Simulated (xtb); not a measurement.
F4Te, charge +1, doublet, at a GFN2-xTB geometry (a state made from the parent by changing its charge; the spin is typed, not shown lowest); GFN2-xTB with ALPB(water) (xtb 6.7.1).

A correct input:

The xtb input:
```
$ xtb mol.xyz --gfn 2 --chrg 1 --uhf 1 --alpb water --json

# file mol.xyz
5

Te    -0.01061858     0.00295013     0.28505227
F      1.14851292     1.60409032     0.11390780
F      1.18532124    -0.83746182    -0.85961877
F     -1.15503896    -1.60227721     0.06128147
F     -1.11744340     0.81860351    -0.96253919
```

It converges to -21.51779 Eh.

Edit:
```diff
-$ xtb mol.xyz --gfn 2 --chrg 1 --uhf 1 --alpb water --json
+$ xtb mol.xyz --gfn 2 --uhf 1 --alpb water --json
+# file .CHRG
+2
+
```

Problem. What happens when this is run?

Solution. A .CHRG file left from another job sets the charge, as no --chrg was typed. The run ends without an error, but with the wrong result: -20.85183 Eh against -21.51779 Eh for the correct input (417.9 kcal/mol). Signs: gap 0.65 eV in place of 4.99 eV; gradient norm 0.045 Eh/bohr in place of 0.004 Eh/bohr.

Edit:
```diff
-$ xtb mol.xyz --gfn 2 --chrg 1 --uhf 1 --alpb water --json
+$ xtb mol.xyz --gfn 2 --chrg 1 --uhf 1 --alpb water --iterations 3 --json
```

Problem. Predict the outcome of the edited job.

Solution. --iterations 3 is too few SCF cycles. The run doesn't converge: `-1- scf: Self consistent charge iterator did not converge`.

Edit:
```diff
-F      1.18532124    -0.83746182    -0.85961877
+F     1.18532124   -0.83746182
```

Problem. Predict the outcome of the edited job.

Solution. The z coordinate of atom 3 was lost. The program stops before any SCF cycle: `-1- Error: Could not parse coordinates from xyz file`.

Edit:
```diff
 5
-
```

Problem. Predict the outcome of the edited job.

Solution. The XYZ file lacks its comment line. The program stops before any SCF cycle: `-1- Error: Atom number missmatch in xyz file`.

Edit:
```diff
-Te    -0.01061858     0.00295013     0.28505227
-F      1.14851292     1.60409032     0.11390780
-F      1.18532124    -0.83746182    -0.85961877
-F     -1.15503896    -1.60227721     0.06128147
-F     -1.11744340     0.81860351    -0.96253919
+Te   -0.02006621    0.00557494    0.53867072
+F     2.17037487    3.03129138    0.21525455
+F     2.23993251   -1.58257348   -1.62444405
+F    -2.18270730   -3.02786510    0.11580519
+F    -2.11166199    1.54693644   -1.81893545
```

Problem. What does the program do after this edit?

Solution. Coordinates in bohr were typed where the program reads ångström. The run doesn't converge: `-1- scf: Self consistent charge iterator did not converge`.
